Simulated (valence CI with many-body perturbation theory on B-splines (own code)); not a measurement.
E1 transitions of Th⁵⁹⁺

Calculated by configuration interaction combined with many-body perturbation theory (CI+MBPT): three valence electrons over a frozen Dirac-Fock core [Ar] 3d10, radial functions for each j: 11 s, 11 p, 10 d, 8 f, 5 g, 2 h, with the one-electron correlation potential Σ1, the two-electron term Σ2, the three-electron term Σ3, Breit, model QED; selected CI, second order for the rest, scaled by the run's own slope (own B-spline code, finite nucleus).

The last digits are not significant, and no measured levels were compared; by estimate large intervals hold to a few tenths of a per cent, small ones and those within an open d or f shell to about a per cent.

Lines 101 to 150 of 556 in falling wavelength, among levels below 1479.8 eV, chosen from the strongest by gf and those to the six lowest levels. Wavelengths and rates use the calculated energies. Electric multipoles are in the length gauge with retardation, E1 and E2 with the static RPA response of the core. Weak lines are less certain than strong ones. Lines between different terms over intervals too small for the method are left out, as are lines whose strength nearly cancels. Where a level lies close to another of its J and parity, the split of strength between their lines is uncertain. The highest levels of a list are the least certain.

Levels are named by their leading jj configuration (3d3/2^4 stands for four electrons in 3d with j = 3/2), which in mixed levels can hold well under half, so a name can repeat and another be missing. Letters in brackets count levels of one name in rising energy.

| λ vac (Å) | Upper | Lower | A (s⁻¹) | log gf | Branch % |
| --- | --- | --- | --- | --- | --- |
| 49.26 | (4p1/2 4p3/2 4f7/2) J=11/2 | (4p1/2 4p3/2 4d5/2) J=9/2 | 3.57e+11 | 0.19 | 19.7 |
| 49.16 | (4p1/2 4p3/2 4f7/2) J=9/2 [b] | (4p1/2 4p3/2 4d5/2) J=9/2 | 1.51e+11 | -0.26 | 9.6 |
| 49.07 | (4s 4p3/2 4f7/2) J=5/2 [a] | (4s 4p3/2 4d5/2) J=5/2 [a] | 1.42e+11 | -0.51 | 6.9 |
| 49.03 | (4s 4d3/2 4d5/2) J=7/2 [b] | (4s 4p3/2 4d3/2) J=5/2 [b] | 1.05e+11 | -0.52 | 2.7 |
| 49.00 | (4p1/2 4p3/2 4f7/2) J=9/2 [a] | (4p1/2 4p3/2 4d5/2) J=7/2 [a] | 4.60e+11 | 0.22 | 17.5 |
| 48.72 | (4s 4p3/2 4d5/2) J=3/2 [a] | (4s 4p3/2^2) J=3/2 | 2.33e+11 | -0.48 | 18.3 |
| 48.51 | (4s 4p3/2 4f7/2) J=11/2 | (4s 4p3/2 4d5/2) J=9/2 | 4.58e+11 | 0.29 | 100.0 |
| 48.49 | (4p1/2 4p3/2 4f7/2) J=5/2 [b] | (4p1/2 4p3/2 4d5/2) J=5/2 [a] | 2.48e+11 | -0.28 | 10.0 |
| 48.36 | (4p1/2 4p3/2 4f7/2) J=3/2 | (4p1/2 4p3/2 4d5/2) J=3/2 [a] | 2.52e+11 | -0.45 | 13.1 |
| 48.12 | (4s 4d5/2^2) J=5/2 | (4s 4p3/2 4d5/2) J=3/2 [b] | 4.47e+11 | -0.03 | 20.8 |
| 48.11 | (4s 4d5/2 4f5/2) J=7/2 [b] | (4s 4p3/2 4f7/2) J=5/2 [a] | 1.21e+11 | -0.47 | 7.5 |
| 48.09 | (4s 4p3/2 4f7/2) J=9/2 [b] | (4s 4p3/2 4d5/2) J=7/2 [a] | 3.06e+11 | 0.03 | 9.8 |
| 48.08 | (4p1/2 4p3/2 4f5/2) J=7/2 [b] | (4p1/2 4p3/2 4d5/2) J=7/2 [a] | 9.72e+10 | -0.57 | 2.9 |
| 48.00 | (4p1/2 4d3/2 4d5/2) J=7/2 [a] | (4p1/2 4p3/2 4d3/2) J=7/2 | 1.10e+11 | -0.52 | 16.2 |
| 47.62 | (4s 4p3/2 4f7/2) J=5/2 [b] | (4s 4p3/2 4d5/2) J=3/2 [a] | 1.11e+11 | -0.64 | 3.2 |
| 47.58 | (4s 4d3/2 4d5/2) J=5/2 [c] | (4s 4p3/2 4d3/2) J=5/2 [b] | 1.44e+11 | -0.53 | 3.6 |
| 47.52 | (4s 4d5/2^2) J=3/2 | (4s 4p3/2 4d5/2) J=5/2 [b] | 1.83e+11 | -0.61 | 9.8 |
| 47.44 | (4s 4d5/2 4f5/2) J=5/2 [b] | (4s 4p3/2 4f5/2) J=3/2 [b] | 2.62e+11 | -0.28 | 17.5 |
| 47.44 | (4p1/2 4d3/2 4d5/2) J=9/2 | (4p1/2 4p3/2 4d3/2) J=7/2 | 1.27e+11 | -0.37 | 23.8 |
| 47.42 | (4s 4d5/2 4f5/2) J=5/2 [b] | (4s 4p3/2 4f7/2) J=5/2 [a] | 1.31e+11 | -0.58 | 8.8 |
| 47.42 | (4p1/2 4d5/2^2) J=3/2 | (4p1/2 4p3/2 4d5/2) J=1/2 | 5.05e+11 | -0.17 | 30.3 |
| 47.40 | (4s 4d5/2 4f5/2) J=11/2 | (4s 4p3/2 4f5/2) J=9/2 | 4.28e+11 | 0.24 | 29.8 |
| 47.39 | (4s 4p3/2 4f5/2) J=9/2 | (4s 4p3/2 4d5/2) J=9/2 | 1.72e+11 | -0.24 | 11.6 |
| 47.33 | (4p1/2 4d5/2^2) J=5/2 | (4p1/2 4p3/2 4d5/2) J=3/2 [b] | 4.62e+11 | -0.03 | 30.3 |
| 47.17 | (4s 4d5/2 4f5/2) J=3/2 [b] | (4s 4p3/2 4f5/2) J=3/2 [b] | 2.54e+11 | -0.47 | 16.8 |
| 47.12 | (4p1/2 4d3/2 4d5/2) J=5/2 [b] | (4p1/2 4p3/2 4d3/2) J=5/2 [b] | 1.21e+11 | -0.62 | 2.8 |
| 47.10 | (4s 4d5/2^2) J=7/2 | (4s 4p3/2 4d5/2) J=5/2 [b] | 1.40e+12 | 0.57 | 58.8 |
| 46.99 | (4s 4d5/2^2) J=9/2 | (4s 4p3/2 4d5/2) J=7/2 [b] | 6.58e+11 | 0.34 | 30.6 |
| 46.91 | (4s 4d3/2 4d5/2) J=7/2 [a] | (4s 4p3/2 4d3/2) J=7/2 | 1.01e+11 | -0.58 | 3.2 |
| 46.77 | (4p1/2 4d3/2 4d5/2) J=5/2 [b] | (4p1/2 4p3/2 4d3/2) J=3/2 [b] | 1.14e+11 | -0.65 | 2.6 |
| 46.76 | (4p1/2 4p3/2 4d5/2) J=3/2 [a] | (4p1/2 4p3/2^2) J=3/2 | 3.43e+11 | -0.35 | 13.2 |
| 46.76 | (4p1/2 4d5/2^2) J=9/2 | (4p1/2 4p3/2 4d5/2) J=7/2 [b] | 1.17e+12 | 0.58 | 72.2 |
| 46.76 | (4p1/2 4p3/2 4d5/2) J=5/2 [a] | (4p1/2 4p3/2^2) J=5/2 | 3.20e+11 | -0.20 | 13.5 |
| 46.75 | (4s 4d5/2^2) J=3/2 | (4s 4p3/2 4d5/2) J=3/2 [b] | 3.62e+11 | -0.32 | 19.4 |
| 46.67 | (4p1/2 4d5/2^2) J=7/2 | (4p1/2 4p3/2 4d5/2) J=5/2 [b] | 1.45e+12 | 0.58 | 65.8 |
| 46.63 | (4s 4d5/2 4f5/2) J=7/2 [b] | (4s 4p3/2 4f5/2) J=5/2 | 4.11e+11 | 0.03 | 25.5 |
| 46.63 | (4p1/2 4d5/2^2) J=7/2 | (4p1/2 4p3/2 4d5/2) J=7/2 [b] | 9.88e+10 | -0.59 | 4.5 |
| 46.56 | (4s 4d5/2 4f7/2) J=9/2 | (4s 4p3/2 4f5/2) J=9/2 | 3.39e+11 | 0.04 | 31.8 |
| 46.50 | (4s 4p1/2 4d5/2) J=5/2 [a] | (4s 4p1/2 4p3/2) J=5/2 | 2.45e+10 | -1.32 | 3.2 |
| 46.47 | (4s 4d3/2 4d5/2) J=1/2 | (4s 4p3/2 4d3/2) J=1/2 [b] | 5.33e+11 | -0.46 | 9.6 |
| 46.46 | (4p1/2 4d5/2^2) J=5/2 | (4p1/2 4p3/2 4d5/2) J=7/2 [b] | 1.63e+11 | -0.50 | 10.7 |
| 46.38 | (4s 4p1/2 4d5/2) J=3/2 | (4s 4p1/2 4p3/2) J=1/2 | 5.16e+11 | -0.18 | 45.7 |
| 46.37 | (4p1/2 4d3/2 4d5/2) J=5/2 [a] | (4p1/2 4p3/2 4d3/2) J=3/2 [a] | 1.74e+11 | -0.47 | 19.7 |
| 46.34 | (4s 4p1/2 4d5/2) J=5/2 [b] | (4s 4p1/2 4p3/2) J=3/2 [b] | 4.83e+11 | -0.03 | 70.7 |
| 46.33 | (4s 4d5/2 4f5/2) J=11/2 | (4s 4p3/2 4f7/2) J=11/2 | 5.66e+10 | -0.66 | 3.9 |
| 46.30 | (4p1/2 4d3/2 4d5/2) J=7/2 [a] | (4p1/2 4p3/2 4d3/2) J=5/2 [a] | 2.18e+11 | -0.25 | 32.1 |
| 46.26 | (4s 4d5/2 4f7/2) J=13/2 | (4s 4p3/2 4f7/2) J=11/2 | 6.89e+11 | 0.49 | 100.0 |
| 46.15 | (4s 4p3/2 4f7/2) J=5/2 [b] | (4s 4p3/2 4d5/2) J=5/2 [a] | 2.18e+11 | -0.38 | 6.4 |
| 46.14 | (4s 4d3/2 4d5/2) J=5/2 [c] | (4s 4p3/2 4d3/2) J=3/2 [b] | 1.44e+11 | -0.56 | 3.7 |
| 46.08 | (4s 4d5/2 4f5/2) J=5/2 [a] | (4s 4d3/2 4d5/2) J=3/2 [b] | 1.61e+11 | -0.51 | 10.4 |

The run behind this needed 1.9 min on one thread of AMD EPYC 7R43 (Zen 3). The host was shared with other jobs, which can slow a run.
